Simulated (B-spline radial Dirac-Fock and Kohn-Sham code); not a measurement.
**Elastic scattering of 91.6 eV electrons by atomic meitnerium**

Model: relativistic (Dirac) partial waves in the static field of the Dirac-Fock atom with Furness-McCarthy exchange, without polarisation or absorption potentials. Program: a radial finite-basis atomic code. Below a few hundred eV the neglected polarisation potential matters, most of all at small angles.

```
θ (°)  dσ/dΩ (a₀²/sr)  Sherman function
    0             119             0.000
   10            87.2             0.016
   20            35.8             0.051
   30            8.24             0.146
   40            1.28             0.180
   50            1.31            -0.333
   60            1.17            -0.479
   70           0.376            -0.810
   80           0.185             0.077
   90           0.377             0.426
  100           0.266             0.343
  110           0.179            -0.434
  120           0.563            -0.342
  130           0.822            -0.221
  140           0.350            -0.237
  150          0.0352             0.458
  160            1.30             0.045
  170            3.70             0.012
  180            4.96             0.000
```

**Question.** What integrated cross sections go with this distribution?

**Answer.** The total elastic cross section is 43.9 a₀², the first transport cross section 9.15 a₀² and the second, weighted with (3/2) sin²θ, 11.1 a₀². The mean deflection is ⟨1 − cos θ⟩ = 0.209, and 7.9 % of the collisions scatter beyond 90°.

On this grid of angles the cross section has minima near 40°, 80°, 110°, 150°, from interference among the few low partial waves with large phase shifts.

Values without a named source are computed, but for edge energies of neutral atoms, which are taken from tables.
